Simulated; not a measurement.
A set of 12 reactions (substitution), with CCSD(T)/CBS values in kJ/mol:

| reaction | ΔE |
| --- | --- |
| `C/C=C/I` + `[AlH2][SH]` → `C/C=C\[S][AlH2]` + HI | 7.4 |
| `C[SiH2]B(C)C` + `OB([SiH3])Cl` → `COB([SiH3])Cl` + `CB[SiH2]C` | 101.5 |
| `NC(F)CO` + CH₃SH → `CSC(N)F` + CH₃OH | 29.0 |
| `C[B]([AlH2])[GeH3]` + `C[O][Sn]([OH])([O]C)[O]C` → `C[O][Sn]([O]C)([O]C)[O]C` + `[AlH2][BH][GeH3]` | 104.7 |
| `C[CH2][In]([SH])[N](C)C` + HBr → `CCBr` + `C[N](C)[InH][SH]` | 23.5 |
| `B[SiH2]OC` + `C=C(O)Br` → `C=C(Br)OC` + `B[SiH2]O` | -12.4 |
| `[OH][AlH][CH2]N[SiH3]` + H₂Se → `[OH][AlH][CH2][SeH]` + `N[SiH3]` | -61.4 |
| `COC[SeH]` + `[SiH3]S` → `COCS[SiH3]` + H₂Se | -0.4 |
| `CO/C(C)=C\F` + `CNBF` → `CN(C)BF` + `CO/C=C/F` | 39.2 |
| `O=C(O)c1ccc(Br)cc1` + `CC=N` → `C/C=N/C(=O)O` + `Brc1ccccc1` | 9.0 |
| `C[SiH2]N[SiH2]F` + `[OH][InH][Br]` → `C[O][InH][Br]` + `F[SiH2]N[SiH3]` | 102.2 |
| `NCC(N)N` + `[OH][GeH3]` → `NC[O][GeH3]` + `NCN` | 40.0 |

Isolated molecules relaxed with PBE0-D4/def2-TZVP; ΔE leaves out vibrations. CBS: MP2 limit from def2 TZ/QZ plus the TZ coupled-cluster correction, frozen cores. This one scheme is used for every species. Double bonds are as drawn, so ΔE can hold a change between cis and trans. DFT in def2-TZVPP. B3LYP here is the variant with VWN-RPA as its local correlation; programs differ in this. def2 core potentials past Kr. For Br, Ge, I, In, Se, Sn outer-core shells are correlated without core-valence functions, which leaves a few kJ/mol of doubt a bond. Scalar relativity is left out up to krypton. One conformer a species, not always the lowest. Close contacts that the SMILES don't draw, and that count in the energies: Se···Al 2.72 Å in `[OH][AlH][CH2][SeH]`.

(1) Give the mean, mean absolute and largest difference (level minus CCSD(T)/CBS, kJ/mol) for: PBE-D4, PBE0-D4, B3LYP-D4, ωB97X-V, PBE, r2SCAN, PBE0, B3LYP, HF/def2-TZVPP, SCS-MP2/def2-TZVPP, CCSD(T)/def2-TZVPP, MP2/def2-QZVPP, HF/CBS(def2), CCSD/CBS(def2). (An estimate is asked.)

The largest T1 diagnostic in the set is 0.016, for `C/C=N/C(=O)O` (customary mark 0.02).

CCSD(T)/CBS is a level of theory with its own doubt, and the functionals carry their triple-zeta basis error, so these figures describe this set and don't rank the functionals.

## Answers

(1) The calculation gave: 
```json
{"level": "PBE-D4", "mean": "-2.5", "mean absolute": "4.3", "largest": "-10.4"}
{"level": "PBE0-D4", "mean": "-1.5", "mean absolute": "3.9", "largest": "-12.0"}
{"level": "B3LYP-D4", "mean": "-2.8", "mean absolute": "4.4", "largest": "-11.2"}
{"level": "ωB97X-V", "mean": "-2.6", "mean absolute": "4.9", "largest": "-9.3"}
{"level": "PBE", "mean": "-2.6", "mean absolute": "4.4", "largest": "-11.9"}
{"level": "r2SCAN", "mean": "-2.3", "mean absolute": "3.5", "largest": "-9.8"}
{"level": "PBE0", "mean": "-1.6", "mean absolute": "3.9", "largest": "-10.7"}
{"level": "B3LYP", "mean": "-2.8", "mean absolute": "6.5", "largest": "-15.4"}
{"level": "HF/def2-TZVPP", "mean": "-4.7", "mean absolute": "12.0", "largest": "-22.0"}
{"level": "SCS-MP2/def2-TZVPP", "mean": "-1.1", "mean absolute": "2.4", "largest": "-4.9"}
{"level": "CCSD(T)/def2-TZVPP", "mean": "-0.6", "mean absolute": "1.8", "largest": "-3.8"}
{"level": "MP2/def2-QZVPP", "mean": "1.2", "mean absolute": "3.4", "largest": "6.1"}
{"level": "HF/CBS(def2)", "mean": "-4.6", "mean absolute": "12.2", "largest": "-21.5"}
{"level": "CCSD/CBS(def2)", "mean": "0.3", "mean absolute": "1.5", "largest": "4.1"}
```

Wall times of runs on species here (2 to 21 atoms): PBE-D4/def2-TZVPP single point (47 runs), 0.4 to 20 s each on 2 to 4 threads, plus one NVIDIA H100 GPU for 6 of the runs; B3LYP-D4/def2-TZVPP single point (47 runs), 0.4 to 15 s each on 2 to 4 threads, plus one NVIDIA H100 GPU for 6 of the runs; wB97X-V/def2-TZVPP single point (47 runs), 0.9 to 16 s each on 2 to 4 threads, plus one NVIDIA H100 GPU for 6 of the runs; MP2/def2-QZVPP single point (37 runs), 5.5 to 39 s each on 2 to 4 threads, plus one NVIDIA H100 GPU for 6 of the runs; PBE0-D4/def2-TZVP relaxation (47 runs), 2 s to 3.4 min each on 2 to 4 threads, plus one NVIDIA H100 GPU for 7 of the runs; PBE0-D4/def2-TZVP vibrational analysis (27 runs), 3.5 s to 2.7 min each on 2 to 4 threads, plus one NVIDIA H100 GPU for 2 of the runs. They ran on various AMD EPYC, Arm Neoverse and Intel Xeon processors (where recorded). Some hosts and some GPUs were shared with other jobs. The program was a development build.
